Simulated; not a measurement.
Ideal-gas functions of CH4ClOSi, SMILES `[CH2][SiH](O)Cl` radical at 298.15 K and 1 bar, from a frequency run at PBE0-D4/def2-TZVP.

Molar mass 95.58 g/mol, point group C1 (symmetry number 1), electronic degeneracy 2, moments of inertia 79.55, 148.531, 205.468 u Å². Harmonic wavenumbers (cm⁻¹, unscaled): 91, 200, 209, 295, 310, 519, 599, 701, 757, 789, 838, 887, 935, 1387, 2264, 3144, 3245, 3916.

Use S(trans) = R[1.5 ln M + 2.5 ln T − 1.1517]; rotational temperatures θ = 24.2544 K / I; S(rot) = R[ln(√π/σ · √(T³/θAθBθC)) + 1.5]; for each mode x = 1.438777 ν̃/T, S = R[x/(eˣ − 1) − ln(1 − e⁻ˣ)] and H = RT x/(eˣ − 1); 1 cm⁻¹ = 0.0119627 kJ/mol; R = 8.31446 J/(mol·K).

By hand: the entropy, in J/(mol·K).

Translation 165.7. Rotation: θ = 0.3049, 0.1633, 0.118 K, giving 109.6. Vibration, mode by mode: 15.22, 8.92, 8.59, 6.05, 5.70, 2.56, 1.89, 1.28, 1.03, 0.91, 0.75, 0.62, 0.51, 0.08, 0.00, 0.00, 0.00, 0.00, in all 54.1. Electronic 5.8. Sum 335.2 J/(mol·K).

By hand: H − E and G − E in kJ/mol, counted from the electronic energy.

Zero-point energy ½ × 21086 × 0.0119627 = 126.1; thermal vibration 9.3; translation, rotation and pV give 4 RT = 9.9. H − E = 145.3 kJ/mol, and G − E = 145.3 − 298.15 × 335.2/1000 = 45.4 kJ/mol.

Vibration gives 16 % of the entropy, 15.2 J/(mol·K) of it from the mode under 150 cm⁻¹: soft modes count most, and the harmonic formula is weakest for them. The sum counts one conformer and one mirror image; others add a mixing term.

Wall-clock times of runs on this molecule (8 atoms): PBE0-D4/def2-TZVP relaxation, 33 s; PBE0-D4/def2-TZVP vibrational analysis, 54 s. They ran on 4 threads of Intel Xeon Platinum 8581C. The hosts were shared, so the times are rough. The program was a development build.
